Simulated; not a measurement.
Results of a calculation; reference values are marked as such.
Q: These are the eigenvalues of the occupied orbitals of an atom or ion with whole-number occupations (eV). Level of theory: non-relativistic Kohn-Sham, LB94 model potential, spin-polarised, spherical densities, point nucleus (a radial shooting solver on a logarithmic mesh with Libxc functionals).

| orbital | eigenvalue |
|---|---|
| 1s up | -99295.42 |
| 1s down | -99294.90 |
| 2s up | -17898.27 |
| 2s down | -17898.02 |
| 2p up | -17348.53 |
| 2p down | -17348.34 |
| 3s up | -5115.428 |
| 3s down | -5115.202 |
| 3p up | -4845.182 |
| 3p down | -4844.981 |
| 3d up | -4339.598 |
| 3d down | -4339.419 |
| 4s down | -1876.375 |
| 4s up | -1876.287 |
| 4p down | -1751.389 |
| 4p up | -1751.257 |
| 4d down | -1518.600 |
| 4d up | -1518.412 |
| 4f down | -1197.266 |
| 4f up | -1197.073 |
| 5s up | -954.0119 |

Which element is it, and in what charge state? The configuration may be excited. Open shells, if any, are filled with parallel spins first.

A: Z = 91, protactinium, charge +30: Pa30+ in [Kr] 4d10 4f14 5s1. The list shows which subshells hold electrons but not how many an open one holds; the 1s level, -3649 hartree, gives Z - s = 85.4 by -(Z - s)^2/2, which with screening narrows Z to a few neighbours, and the depths of the outer levels then fix element, charge and occupations together.

Cost: the calculation behind this needed 0.19 s of wall time on one thread (processor not recorded).
